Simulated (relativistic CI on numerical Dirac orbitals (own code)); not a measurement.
Level scheme of At XLI

Method of calculation: Dirac-Coulomb-Breit CI, KLI orbitals optimised for each configuration, QED by a radiative potential, unscaled Slater integrals (own radial code, finite nucleus).

Configurations in the expansion (outside the closed core [Ar] 3d10): 4s2 4p6 4d9, 4s2 4p6 4d8 4f, 4s2 4p5 4d10, 4s 4p6 4d10, 4s2 4p5 4d9 4f, 4s 4p6 4d9 4f, 4s2 4p6 4d8 5s, 4s2 4p6 4d7 4f 5s, 4s2 4p6 4d8 5p, 4s2 4p5 4d9 5s, 4s2 4p6 4d8 5f, 4s2 4p6 4d7 5s 5p, 4p6 4d10 4f, 4s2 4p5 4d9 5d, 4s 4p6 4d9 5s, 4s2 4p6 4d8 6p, 4p6 4d10 5p, 4p6 4d9 4f2, 4p6 4d8 4f3, 4p5 4d10 4f2, 4p5 4d9 4f3, 4p6 4d8 4f2 5s, 4p6 4d10 5s, 4p5 4d10 4f 5s, 4p6 4d9 5s2, 4p6 4d8 4f 5s2, 4p5 4d10 5s2, 4p5 4d9 4f 5s2. Double excitations out of closed p, d and f shells are left out; levels of such configurations are missing from the list, as are those of other unlisted configurations, and high levels can miss mixing partners. These lack a partner that the ground configuration has and come out too high: 4s2 4p6 4d8 5p, 4s2 4p5 4d9 5s, 4s2 4p6 4d8 5f, 4s2 4p5 4d9 5d, 4s2 4p6 4d8 6p.

The lowest level is 4s2 4p6 4d9 2D_5/2, with 100 % of that term; Hund's rules for 4s2 4p6 4d9 give 2D with J = 5/2, in agreement.

```
No.   Configuration  Term     J   E (eV)    %  Landé g        jj configuration (%)
  1     4s2 4p6 4d9    2D   5/2    0.000  100    1.195               4d5/2^5 (100)
  2     4s2 4p6 4d9    2D   3/2   35.854  100    0.793       4d3/2^3 4d5/2^6 (100)
  3    4s2 4p5 4d10   2P°   3/2  243.178   40    1.427          4d5/2^4 4f5/2 (54)
  4  4s2 4p6 4d8 4f   4F°   5/2  244.638   29    1.136          4d5/2^4 4f5/2 (99)
  5  4s2 4p6 4d8 4f   4F°   7/2  246.484   46    1.183          4d5/2^4 4f5/2 (89)
  6    4s2 4p5 4d10   2P°   3/2  249.856   32    1.270          4d5/2^4 4f5/2 (41)
  7  4s2 4p6 4d8 4f   2I°  13/2  249.977   42    1.072          4d5/2^4 4f5/2 (99)
  8  4s2 4p6 4d8 4f   2F°   5/2  250.439   37    1.127          4d5/2^4 4f5/2 (88)
  9  4s2 4p6 4d8 4f   4G°   9/2  250.531   36    1.147          4d5/2^4 4f5/2 (89)
 10  4s2 4p6 4d8 4f   4H°  11/2  252.418   41    1.111          4d5/2^4 4f5/2 (93)
 11  4s2 4p6 4d8 4f   2G°   7/2  254.562   30    1.117          4d5/2^4 4f5/2 (85)
 12  4s2 4p6 4d8 4f   2D°   3/2  255.436   48    0.941          4d5/2^4 4f5/2 (91)
 13  4s2 4p6 4d8 4f   4I°  15/2  256.964   85    1.175         4d5/2^4 4f7/2 (100)
 14  4s2 4p6 4d8 4f   2P°   1/2  257.093   47    1.259          4d5/2^4 4f7/2 (99)
 15  4s2 4p6 4d8 4f   2G°   9/2  257.617   32    1.080          4d5/2^4 4f7/2 (52)
 16  4s2 4p6 4d8 4f   2G°   9/2  258.490   42    1.080          4d5/2^4 4f5/2 (58)
 17  4s2 4p6 4d8 4f   2P°   1/2  259.105   51    0.445          4d5/2^4 4f5/2 (99)
 18  4s2 4p6 4d8 4f   4H°  13/2  259.520   70    1.177          4d5/2^4 4f7/2 (98)
 19  4s2 4p6 4d8 4f   2F°   7/2  261.966   45    1.101          4d5/2^4 4f7/2 (86)
 20  4s2 4p6 4d8 4f   2H°  11/2  262.652   45    1.150          4d5/2^4 4f7/2 (93)
 21  4s2 4p6 4d8 4f   2F°   5/2  265.191   37    1.032          4d5/2^4 4f5/2 (58)
 22  4s2 4p6 4d8 4f   2G°   9/2  267.065   43    1.140          4d5/2^4 4f7/2 (94)
 23  4s2 4p6 4d8 4f   2D°   3/2  269.452   21    1.332          4d5/2^4 4f7/2 (50)
 24  4s2 4p6 4d8 4f   4G°  11/2  269.735   48    1.155          4d5/2^4 4f7/2 (98)
 25  4s2 4p6 4d8 4f   2F°   5/2  270.841   33    1.002          4d5/2^4 4f7/2 (55)
 26  4s2 4p6 4d8 4f   2P°   3/2  271.503   37    1.188          4d5/2^4 4f7/2 (94)
 27  4s2 4p6 4d8 4f   4G°   7/2  272.369   35    1.058          4d5/2^4 4f7/2 (52)
 28  4s2 4p6 4d8 4f   4F°   5/2  273.637   27    1.096          4d5/2^4 4f7/2 (56)
 29  4s2 4p6 4d8 4f   2F°   7/2  277.969   44    1.154          4d5/2^4 4f7/2 (96)
 30  4s2 4p6 4d8 4f   4F°   3/2  278.148   78    0.519  4d3/2^3 4d5/2^5 4f5/2 (95)
 31  4s2 4p6 4d8 4f   4D°   1/2  281.412   47    1.118  4d3/2^3 4d5/2^5 4f5/2 (95)
 32  4s2 4p6 4d8 4f   4F°   5/2  282.005   38    0.906  4d3/2^3 4d5/2^5 4f5/2 (89)
 33  4s2 4p6 4d8 4f   4D°   3/2  284.283   40    1.096  4d3/2^3 4d5/2^5 4f5/2 (92)
 34  4s2 4p6 4d8 4f   4I°  11/2  284.428   61    0.972  4d3/2^3 4d5/2^5 4f5/2 (97)
 35  4s2 4p6 4d8 4f   4H°   9/2  285.003   44    1.023  4d3/2^3 4d5/2^5 4f5/2 (94)
 36  4s2 4p6 4d8 4f   4H°   7/2  285.772   32    0.935  4d3/2^3 4d5/2^5 4f5/2 (93)
 37  4s2 4p6 4d8 4f   2K°  13/2  287.247   79    0.961  4d3/2^3 4d5/2^5 4f5/2 (97)
 38  4s2 4p6 4d8 4f   2G°   9/2  289.249   35    1.010  4d3/2^3 4d5/2^5 4f5/2 (88)
 39  4s2 4p6 4d8 4f   2D°   5/2  289.332   43    1.075  4d3/2^3 4d5/2^5 4f5/2 (90)
 40  4s2 4p6 4d8 4f   4D°   1/2  289.793   53    1.104  4d3/2^3 4d5/2^5 4f5/2 (59)
 41  4s2 4p6 4d8 4f   4G°   9/2  291.218   41    1.182  4d3/2^3 4d5/2^5 4f7/2 (87)
 42  4s2 4p6 4d8 4f   2F°   7/2  291.536   46    1.101  4d3/2^3 4d5/2^5 4f5/2 (73)
 43  4s2 4p6 4d8 4f   2S°   1/2  292.957   38    1.203  4d3/2^3 4d5/2^5 4f7/2 (68)
 44  4s2 4p6 4d8 4f   4I°  13/2  293.124   52    1.110  4d3/2^3 4d5/2^5 4f7/2 (98)
 45  4s2 4p6 4d8 4f   2G°   7/2  293.722   29    1.040  4d3/2^3 4d5/2^5 4f7/2 (82)
```

Energies count from the lowest computed level; ° marks odd parity. Filled j subshells are mostly left out of the jj labels.

The mean weight of the leading LS term, summed over parents, in these 45 levels is 46 %, and that of the leading jj configuration (from the same eigenvectors) 84 %, so jj coupling describes them better and the LS labels are nominal.

At this charge energies of transitions that change n are usually good to better than 1 %, and those within a shell (Δn = 0) to a few per cent.

LS names give the leading component of a level, which can be under half, so a name can repeat, a term be missing and a line seem to break the LS rules.

The calculation behind this took 8.6 s (wall time) on one thread of Arm Neoverse V2. The host was shared with other jobs.
